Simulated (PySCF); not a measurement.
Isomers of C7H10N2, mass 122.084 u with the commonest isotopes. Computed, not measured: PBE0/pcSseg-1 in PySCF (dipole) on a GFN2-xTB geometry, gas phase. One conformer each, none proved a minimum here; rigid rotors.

**Question.** Order these by dipole moment, largest first.
A. tert-butylmalononitrile (`C(C(C#N)C(C)(C)C)#N`)
B. `[CH3:1]/[CH:2]=[CH:3]/[C@H:4]([C:5]#[N:6])/[CH:7]=[N:8]/[CH3:9]` with C2–C3–C4–C5 -123°, C3–C4–C7–N8 -118°
C. `CN(C)c1cccnc1`
D. `[CH:1]#[C:2][C@@H:3]([C:4]#[N:5])[CH2:6][CH2:7][NH:8][CH3:9]` with C2–C3–C6–C7 171°, C3–C6–C7–N8 -60°, C6–C7–N8–C9 173°
E. `[CH2:1]=[CH:2][CH2:3]/[N:4]=[CH:5]/[C:6]#[C:7][CH2:8][NH2:9]` with C1–C2–C3–N4 131°, C2–C3–N4–C5 -120°, C7–C8–N9–H -59° and 59°
F. `[CH2:1]=[CH:2][c:3]1[c:4]([CH3:5])[cH:6][n:7][n:8]1[CH3:9]` with C1–C2–C3–C4 -4°

**Answer.** A (4.75 D), D (4.62 D), B (4.24 D), C (3.89 D), F (1.95 D), E (1.27 D).

**Question.** Order these by radius of gyration √(Σ m r²/M), smallest first.
A. `[CH3:1]/[CH:2]=[CH:3]/[C@H:4]([C:5]#[N:6])/[CH:7]=[N:8]/[CH3:9]` with C2–C3–C4–C5 -123°, C3–C4–C7–N8 -118°
B. `[CH2:1]=[CH:2][CH2:3]/[N:4]=[CH:5]/[C:6]#[C:7][CH2:8][NH2:9]` with C1–C2–C3–N4 131°, C2–C3–N4–C5 -120°, C7–C8–N9–H -59° and 59°
C. `[CH:1]#[C:2][C@@H:3]([C:4]#[N:5])[CH2:6][CH2:7][NH:8][CH3:9]` with C2–C3–C6–C7 171°, C3–C6–C7–N8 -60°, C6–C7–N8–C9 173°
D. `[CH2:1]=[CH:2][c:3]1[c:4]([CH3:5])[cH:6][n:7][n:8]1[CH3:9]` with C1–C2–C3–C4 -4°
E. `CN(C)C1=CC=CN=C1`

**Answer.** D (2.048 Å), E (2.102 Å), C (2.396 Å), A (2.511 Å), B (3.032 Å).

**Question.** Order these by rotational constant A, smallest first.
A. `[CH:1]#[C:2][C@@H:3]([C:4]#[N:5])[CH2:6][CH2:7][NH:8][CH3:9]` with C2–C3–C6–C7 171°, C3–C6–C7–N8 -60°, C6–C7–N8–C9 173°
B. `[CH3:1]/[CH:2]=[CH:3]/[C@H:4]([C:5]#[N:6])/[CH:7]=[N:8]/[CH3:9]` with C2–C3–C4–C5 -123°, C3–C4–C7–N8 -118°
C. `[CH2:1]=[CH:2][c:3]1[c:4]([CH3:5])[cH:6][n:7][n:8]1[CH3:9]` with C1–C2–C3–C4 -4°
D. tert-butylmalononitrile (`CC(C)(C)C(C#N)C#N`)
E. `CN(C)C1=CC=CN=C1`
F. `[CH2:1]=[CH:2][CH2:3]/[N:4]=[CH:5]/[C:6]#[C:7][CH2:8][NH2:9]` with C1–C2–C3–N4 131°, C2–C3–N4–C5 -120°, C7–C8–N9–H -59° and 59°

**Answer.** B (1828 MHz), D (1875 MHz), C (2231 MHz), A (2612 MHz), E (3601 MHz), F (5535 MHz).

```
                SMILES  point group  Ia (u·Å²)  Ib (u·Å²)  Ic (u·Å²)      κ  μa (D)  μb (D)  μc (D)
C/C=C/[C@H](C#N)/C=N/C           C1     276.47     513.52     750.09  -0.46    0.47    4.16    0.70
         CN(C)c1cccnc1      near Cs     140.33     402.39     535.61  -0.76    3.42    1.83    0.20
    C#C[C@@H](C#N)CCNC           C1     193.51     549.69     658.53  -0.84    2.18    4.02    0.60
        C=Cc1c(C)cnn1C      near Cs     226.57     288.80     508.85   0.22    0.94    1.70    0.05
     CC(C)(C)C(C#N)C#N           Cs     269.56     304.08     456.90   0.45    4.52    0.00    1.46
        C=CC/N=C/C#CCN           C1      91.30    1067.24    1086.20  -1.00    0.66    1.08    0.08
```

Run times: 6 timed runs behind this (PBE0/pcSseg-1 NMR shielding; inputs of 19 atoms) took 30 to 45 s of wall time each (median 36 s), on one thread of various Arm Neoverse and Intel Xeon processors (where recorded). Some hosts were shared, so the times are rough.
